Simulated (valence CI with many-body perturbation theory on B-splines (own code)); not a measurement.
# No XCVI: calculated level list

Computed by valence CI with perturbative core correlation (CI+MBPT): five valence electrons over a frozen Dirac-Fock core [He], radial functions for each j: 11 s, 11 p, 10 d, 8 f, 5 g, 2 h, with the one-electron correlation potential Σ1, the two-electron term Σ2, the three-electron term Σ3, Breit, model QED; selected CI, second order for the rest, scaled by the run's own slope (own B-spline code, finite nucleus).

The last digits are not significant, and no measured levels were compared; by estimate large intervals hold to a few tenths of a per cent, small ones and those within an open d or f shell to about a per cent. Among the levels kept, up to 7100 cm⁻¹ of a level comes from second order outside the variational space, and about a tenth of that is noise between levels of different J, which matters for small intervals.

Levels 91 to 117 of 117, with energies above the lowest level, (2s^2 2p1/2^2 2p3/2) J=3/2. "Leading %" is the weight of the configuration and term that name the level; weights of strongly mixed levels are sums over their largest components and can fall short. In the jj column 3d3/2^4 stands for four electrons in 3d with j = 3/2.

```tsv
No.	Configuration	Term	J	E (Ry)	Leading %	Second component	g	Leading jj
91	2s2 2p2 5d	2D	3/2	2056.2	44	31 % 2s2 2p2 5d 4F	0.788	2s^2 2p1/2^2 5d3/2 (100 %)
92	2s2 2p2 5d	2D	5/2	2063.5	38	17 % 2s2 2p2 5d 4D	1.190	2s^2 2p1/2^2 5d5/2 (100 %)
93	2s2 2p2 5f	2F°	5/2	2064.3	43	29 % 2s2 2p2 5f 4G°	0.846	2s^2 2p1/2^2 5f5/2 (100 %)
94	2s2 2p2 5f	2F°	7/2	2067.5	38	17 % 2s2 2p2 5f 2G°	1.133	2s^2 2p1/2^2 5f7/2 (100 %)
95	2s2 2p2 5g	2G	7/2	2067.5	42	27 % 2s2 2p2 5g 4H	0.878	2s^2 2p1/2^2 5g7/2 (100 %)
96	2s2 2p2 5g	2G	9/2	2069.4	39	17 % 2s2 2p2 5g 4F	1.101	2s^2 2p1/2^2 5g9/2 (100 %)
97	2s2 2p2 6s	4P	1/2	2155.0	45	33 % 2s2 2p2 6s 2S	1.993	2s^2 2p1/2^2 6s (100 %)
98	2s2 2p2 6p	2P°	1/2	2156.5	48	37 % 2s2 2p2 6p 4D°	0.655	2s^2 2p1/2^2 6p1/2 (100 %)
99	2s2 2p2 6p	2P°	3/2	2173.7	37	19 % 2s2 2p2 6p 4D°	1.327	2s^2 2p1/2^2 6p3/2 (100 %)
100	2s2 2p2 6d	2D	3/2	2174.7	44	31 % 2s2 2p2 6d 4F	0.792	2s^2 2p1/2^2 6d3/2 (100 %)
101	2s2 2p2 6d	2D	5/2	2178.8	38	17 % 2s2 2p2 6d 4D	1.193	2s^2 2p1/2^2 6d5/2 (100 %)
102	2s2 2p2 6f	2F°	5/2	2179.3	43	29 % 2s2 2p2 6f 4G°	0.850	2s^2 2p1/2^2 6f5/2 (100 %)
103	2s2 2p2 6f	2F°	7/2	2181.1	38	17 % 2s2 2p2 6f 2G°	1.136	2s^2 2p1/2^2 6f7/2 (100 %)
104	2s2 2p2 6g	2G	7/2	2181.2	42	27 % 2s2 2p2 6g 4H	0.882	2s^2 2p1/2^2 6g7/2 (100 %)
105	2s2 2p2 6g	2G	9/2	2182.3	39	17 % 2s2 2p2 6g 4F	1.104	2s^2 2p1/2^2 6g9/2 (100 %)
106	2s2 2p2 6h	2H°	9/2	2182.3	42	26 % 2s2 2p2 6h 4I°	0.902	2s^2 2p1/2^2 6h9/2 (100 %)
107	2s2 2p2 6h	2H°	11/2	2183.0	39	18 % 2s2 2p2 6h 4G°	1.084	2s^2 2p1/2^2 6h11/2 (100 %)
108	2s2 2p2 3s	4P	5/2	2191.4	66	34 % 2s2 2p2 3s 2D	1.400	2s^2 2p3/2^2 3s (99 %)
109	2s2 2p2 3s	2P	3/2	2192.7	55	33 % 2s2 2p2 3s 2D	1.121	2s^2 2p3/2^2 3s (99 %)
110	2s2 2p2 3s	2S	1/2	2199.5	66	22 % 2s2 2p2 3s 4P	1.957	2s^2 2p3/2^2 3s (99 %)
111	2s2 2p2 3p	2D°	5/2	2206.5	37	26 % 2s2 2p2 3p 2F°	1.134	2s^2 2p3/2^2 3p1/2 (98 %)
112	2s2 2p2 3p	4P°	3/2	2206.6	28	19 % 2s2 2p2 3p 4S°	1.390	2s^2 2p3/2^2 3p1/2 (98 %)
113	2s2 2p2 3p	2P°	1/2	2214.1	73	18 % 2s2 2p2 3p 4D°	0.623	2s^2 2p3/2^2 3p1/2 (98 %)
114	2s 2p3 3s	6S°	5/2	2221.5	50	41 % 2s 2p3 3s 4D°	1.610	2s 2p1/2 2p3/2^2 3s (100 %)
115	2s 2p3 3s	4D°	7/2	2224.6	100		1.352	2s 2p1/2 2p3/2^2 3s (100 %)
116	2s 2p3 3s	4S°	3/2	2225.2	49	31 % 2s 2p3 3s 4D°	1.441	2s 2p1/2 2p3/2^2 3s (99 %)
117	2s 2p3 3s	2D°	5/2	2228.2	76	22 % 2s 2p3 3s 4D°	1.162	2s 2p1/2 2p3/2^2 3s (100 %)
```

The calculation behind this took 2 min of wall time on one thread of Arm Neoverse V1. The host was shared with other jobs.
